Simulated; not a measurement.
Coherent X-ray form factor from a spherical all-electron density. Calculated with a radial shooting solver on a logarithmic mesh with Libxc functionals: Dirac Kohn-Sham, PBE, spin-unpolarised, spherical densities, finite nucleus; Fermi nuclear charge, rms radius of each element as measured or else 0.836 A^(1/3) + 0.57 fm.

sin(theta)/lambda (1/angstrom)  f0 (electrons)
0.05                                    91.690
0.1                                     88.337
0.15                                    83.973
0.2                                     79.302
0.25                                    74.692
0.3                                     70.350
0.4                                     62.770
0.5                                     56.551
0.6                                     51.320
0.8                                     42.890
1                                       36.456
1.25                                    30.237
1.5                                     25.272
2                                       18.338

The species is in the configuration that NIST lists as its ground one. Which atom or ion scatters so?

Answer. The plutonium ion Pu+, [Rn] 5f6 7s1. Extrapolating in s^2 from the first two rows gives f0(0) = 92.8, near the electron count 93; among species with that count, the fall with angle is slower the higher Z, and the table is that of Z = 94; from so few rows the species is fixed only to a neighbour or two.

Run time: the calculation behind this needed 0.21 s on one thread (processor not recorded).
